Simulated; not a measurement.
Consider the formal exchange of groups at the Al–C bond: `N=[CH][AlH2]` + `CCC[TeH]` → `[AlH2][CH2]C[TeH]` + `CC=N`.

Calculated with an electronic-structure code (gas phase, PBE0-D4/def2-TZVP geometries, no zero-point term in ΔE). CCSD(T)/CBS adds triple-zeta CCSD(T) − MP2 to the extrapolated MP2 energy (def2 sets, frozen cores). Functionals use def2-TZVPP. def2 core potentials past Kr. For Te outer-core shells are correlated without core-valence functions, which leaves a few kJ/mol of doubt a bond. Each species was taken in one conformer, which may not be the lowest.

`N=[CH][AlH2]`:

Cartesian coordinates in Å:
```
N 0.905 1.039 -0.722
C -0.200 0.432 -0.519
Al -0.157 -0.945 0.902
H 0.828 1.745 -1.462
H -1.096 0.687 -1.110
H 1.210 -1.229 1.642
H -1.490 -1.730 1.269
```

`CCC[TeH]`:

```xyz
12

C    -0.247   -1.330   -1.014
C    -0.631   -0.023   -0.337
C     0.474    0.488    0.566
Te   -0.121    2.341    1.494
H    -1.051   -1.690   -1.661
H    -0.039   -2.109   -0.276
H     0.648   -1.207   -1.629
H    -1.547   -0.167    0.246
H    -0.864    0.729   -1.098
H     1.387    0.684    0.004
H     0.693   -0.220    1.365
H     1.297    2.504    2.338
```

`[AlH2][CH2]C[TeH]`:

Z-matrix (Å, degrees):
```
C
C 1 1.515
Al 1 1.966 2 114.8
H 1 1.099 2 111.0 3 -122.0
H 1 1.099 2 111.0 3 122.0
Te 2 2.168 1 110.5 3 180.0
H 2 1.089 1 112.2 3 61.1
H 2 1.089 1 112.2 3 -61.1
H 3 1.589 1 120.0 2 -0.0
H 3 1.588 1 119.5 2 180.0
H 6 1.660 2 95.0 1 -179.9
```

`CC=N`:

Z-matrix (Å, degrees):
```
C
C 1 1.493
H 1 1.092 2 111.6
H 1 1.094 2 110.3 3 -121.2
H 1 1.094 2 110.3 3 121.2
N 2 1.263 1 127.9 3 0.0
H 2 1.095 1 115.5 3 -180.0
H 6 1.023 2 110.6 1 0.0
```

```csv
level,ΔE (kJ/mol)
PBE,-31.3
MP2/def2-QZVPP,-24.6
```

**Question.** What does CCSD(T)/CBS give? (An estimate is asked.)

**Answer.** Computed: -22.4 kJ/mol. The listed levels differ from it by -8.9, -2.2 kJ/mol.

Largest T1 diagnostic among the species: 0.012.

CCSD(T)/CBS has its own doubt, a few kJ/mol and more with outer-core shells, so smaller differences from it don't rank the levels.

Wall-clock times of runs on species here (7 to 12 atoms): PBE0-D4/def2-TZVPP single point (4 runs), 1.1 to 3.3 s each; MP2/def2-QZVPP single point (4 runs), 6.5 to 27 s each; PBE0-D4/def2-TZVP relaxation (4 runs), 10 to 25 s each; PBE0-D4/def2-TZVP vibrational analysis (3 runs), 29 s to 2.3 min each; CCSD(T)/def2-TZVPP single point (4 runs), 11 s to 4.1 min each. They ran on 2 to 4 threads of Arm Neoverse V2 (where recorded). Some hosts were shared, and the program was a development build.
